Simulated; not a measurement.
Coupled-cluster diagnostics for Ge₃H₅⁻.

Geometry of the singlet (PBE-D4/def2-SVPD):

```xyz
8

Ge    1.893   -0.014   -1.309
Ge   -1.081    0.885    1.835
Ge   -0.015   -0.435    0.112
H     0.251   -1.863    0.770
H     1.270    0.979   -2.392
H    -1.902    1.936    0.960
H    -2.269   -0.123    2.187
H     1.852   -1.364   -2.163
```

Correlated methods freeze 27 core orbitals; core or outer-core shells of Ge are correlated, in sets that lack core-valence functions. The structure comes from a short search, and lower isomers may exist.

Question: Estimate the CCSD(T) correlation energy, the shares of MP2 and (T), T1 and the reference's ⟨S²⟩ for: charge -1, singlet, own geometry in def2-SVPD; and the rough time on 4 threads of Arm Neoverse V1 on a shared host.

Answer: 
| state | basis | correlation (eV) | MP2 share (%) | (T) share (%) | T1 | ⟨S²⟩ (pure) | wall time | remarks |
| --- | --- | --- | --- | --- | --- | --- | --- | --- |
| charge -1, singlet, own geometry | def2-SVPD | -20.925 | 93.8 | 3.8 | 0.017 | 0.00 (0.00) | 46 s | restricted SCF unstable |
Customary marks for T1 are 0.02 (closed shells), 0.045 (open shells) and about 0.05 (3d metals). T1 stays under 0.02 throughout.
